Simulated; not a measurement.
Calculated with an electronic-structure code (gas phase, PBE0-D4/def2-TZVP geometries, no zero-point term in ΔE). CCSD(T)/CBS adds triple-zeta CCSD(T) − MP2 to the extrapolated MP2 energy (def2 sets, frozen cores). DFT in def2-TZVPP. One conformer a species, not always the lowest.

Reaction (redistribution): `C=[N][AlH][SiH3]` + `O[SiH](S)S` → `C=[N][AlH][SH]` + `O[SiH]([SiH3])S`

`C=[N][AlH][SiH3]`:

```xyz
10

C     1.630   -1.338   -1.394
N     0.888   -1.055   -0.438
Al   -0.172   -0.615    0.881
Si   -1.311    1.539    0.673
H     1.272   -1.891   -2.276
H     2.694   -1.057   -1.420
H    -0.289   -1.648    2.075
H    -2.794    1.377    0.701
H    -0.958    2.454    1.797
H    -0.959    2.233   -0.598
```

`O[SiH](S)S`:

Z-matrix (Å, degrees):
```
Si
S 1 2.136
S 1 2.133 2 109.7
O 1 1.636 2 106.5 3 -126.3
H 1 1.475 2 114.5 3 117.9
H 2 1.343 1 94.2 3 -37.4
H 3 1.344 1 94.3 2 -41.2
H 4 0.959 1 118.2 2 59.2
```

`C=[N][AlH][SH]`:

```xyz
8

C    -0.285   -0.896   -1.781
N     0.006   -0.274   -0.746
Al    0.417    0.608    0.700
S    -0.809    0.229    2.467
H    -0.998   -0.508   -2.525
H     0.150   -1.878   -2.024
H     1.621    1.621    0.700
H    -0.102    1.098    3.209
```

`O[SiH]([SiH3])S`:

```xyz
10

O     0.463    1.122    1.498
Si    0.586    0.208    0.133
Si   -1.341   -1.108    0.048
S     0.666    1.394   -1.657
H     1.060    1.867    1.589
H     1.843   -0.590    0.133
H    -1.180   -2.132   -1.018
H    -2.514   -0.251   -0.274
H    -1.578   -1.791    1.348
H     1.996    1.282   -1.799
```

CCSD(T)/CBS gives -8.3 kcal/mol.

Question: Another level gave -6.4 kcal/mol. Which?
A. PBE0/def2-TZVPP
B. BHLYP-D4/def2-TZVPP
C. revPBE-D4/def2-TZVPP
D. HF/def2-TZVPP

Answer: C. revPBE-D4 -6.4, BHLYP-D4 -9.0, PBE0 -7.4, HF/def2-TZVPP -10.1 kcal/mol.

Question: What do rigid-rotor, harmonic-oscillator terms from PBE0-D4/def2-TZVP frequencies (298.15 K, 1 bar) make of the CCSD(T)/CBS value? (Best estimate.)

Answer: Computed: ΔZPE = -0.2 kcal/mol, ΔH = -8.4 kcal/mol, ΔS = 2 J/(mol·K), ΔG = -8.5 kcal/mol. Modes under 50 cm⁻¹ make the entropy rough.

Largest T1 diagnostic among the species: 0.015.

From BLYP to BHLYP (50 % exact exchange), in def2-TZVPP and without D4, ΔE moves by −1.2 kcal/mol. Leaving LDA and LC-ωPBE aside and taking each functional with its dispersion term where it has one, the values spread over 2.6 kcal/mol, from BHLYP-D4 to revPBE-D4. In def2-TZVPP, CCSD(T) changes the Hartree–Fock value by +2.0 kcal/mol (the triples alone add +0.4 kcal/mol) and MP2 changes it by +1.6 kcal/mol.

CCSD(T)/CBS has its own doubt, a few kJ/mol and more with outer-core shells, so smaller differences from it don't rank the levels.

Wall-clock times of runs on species here (8 to 10 atoms): revPBE-D4/def2-TZVPP single point (4 runs), 1.9 to 2.3 s each; PBE-D4/def2-TZVPP single point (4 runs), 2.1 to 3 s each; PBE0-D4/def2-TZVPP single point (4 runs), 2.4 to 3.8 s each; BHLYP-D4/def2-TZVPP single point (4 runs), 2.7 to 3.9 s each; CCSD(T)/def2-TZVPP single point (4 runs), 42 s to 4.3 min each; PBE0-D4/def2-TZVP vibrational analysis (4 runs), 87 s to 2.3 min each. They ran on 2 threads of various AMD EPYC, Arm Neoverse and Intel Xeon processors. The hosts were shared with other jobs. The program was a development build.
